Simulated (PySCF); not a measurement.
C7H3F3OS.
Numbering: `[O:1]=[c:2]1[cH:3][cH:4][s:5][c:6]([C:7]([F:8])=[C:9]([F:10])[F:11])[cH:12]1`

Definitions: NICS(0) = −σiso at the ring centroid; NICS(1) = −σiso and NICS(1)zz = −σzz at ±1 Å along the ring normal z. Level: GIAO PBE0/pcSseg-1 (PySCF, non-relativistic, gas phase) on the GFN2-xTB geometry, one conformer.

Ring bond lengths (Å), with Mayer bond orders in brackets: C2–C3 1.461 (1.10), C3–C4 1.337 (1.70), C4–S5 1.728 (1.10), S5–C6 1.747 (1.07), C6–C12 1.351 (1.55), C12–C2 1.461 (1.11).

Question: Give the NICS values of each ring in ppm.

Answer: 
```json
{"ring": "C2–C3–C4–S5–C6–C12", "type": "6-membered ring with S; bonds drawn aromatic by RDKit's count", "NICS(0)": "-0.8", "NICS(1), two faces": "-3.7 / -3.6", "NICS(1)zz, two faces": "-4.8 / -4.7", "rms pucker (Å)": "0.00", "centre to ring atoms, mean (Å)": "1.51"}
```

Question: What do they say, and how far can they be read as aromaticity?

Answer: 
- C2–C3–C4–S5–C6–C12: mean NICS(1)zz -4.8 ppm, shielded. That is too small in size for a clear verdict by the NICS criterion.

Question: How equal are the bonds by HOMA? HOMA = 1 − mean of α(R − Ropt)² over the ring bonds, with Krygowski's 1993 parameters (CC: Ropt 1.388 Å, α 257.7 Å⁻²; CS: Ropt 1.677 Å, α 94.09 Å⁻²).

Answer: 
- C2–C3–C4–S5–C6–C12: HOMA 0.26; the largest term is that of C2–C3, α(R − Ropt)² = 1.36. The geometric and the magnetic index point the same way.

Question: What field does 14.1 T along the ring normal induce along that normal at the first NICS(1) probe listed for ring C2–C3–C4–S5–C6–C12, 1 Å off the ring?

Answer: NICSzz × B0 = -4.8 ppm × 14.1 T = -68 μT, against the applied field.

Question: Give the inner angles of the rings and the Hirshfeld charges of the ring atoms.

Answer: 
- C2–C3–C4–S5–C6–C12: C2 116.7° (+0.118 e), C3 125.2° (-0.058 e), C4 126.3° (-0.045 e), S5 101.4° (+0.107 e), C6 123.7° (-0.025 e), C12 126.8° (-0.065 e); sum 720.0° against 720° for a flat convex ring.

Question: What are the shieldings of the ring atoms and their hydrogens in the same run (means over atoms taken as equivalent)?

Answer: 
| atoms | environment | σ isotropic (ppm) | principal values of the symmetric part, first atom (ppm) |
| --- | --- | --- | --- |
| C2 | ring carbonyl carbon | 7.9 | -85.4, -6.8, 115.8 |
| C3 | unsaturated ring CH carbon | 49.1 | -45.2, 40.2, 152.4 |
| C4 | unsaturated ring CH carbon | 45.9 | -68.7, 56.3, 150.2 |
| S5 | ring sulfur | 393.1 | 174.3, 417.7, 587.2 |
| C6 | unsaturated ring carbon | 44.2 | -54.8, 48.0, 139.4 |
| C12 | unsaturated ring CH carbon | 55.0 | -29.0, 37.3, 156.8 |
| H on C3 | hydrogen on carbon | 24.69 | 22.7, 23.4, 27.9 |
| H on C4 | hydrogen on carbon | 24.31 | 21.0, 23.7, 28.2 |
| H on C12 | hydrogen on carbon | 24.45 | 20.9, 22.4, 30.0 |

The values belong to the conformer `[O:1]=[c:2]1[cH:3][cH:4][s:5][c:6]([C:7]([F:8])=[C:9]([F:10])[F:11])[cH:12]1`: S5–C6–C7–F8 179°.

The PBE0/pcSseg-1 NMR shielding run behind this (15 atoms in its input) needed 52 s of wall time on one thread of Arm Neoverse V1, with a peak memory of 1 GiB. The host was shared with other jobs, which can slow a run.
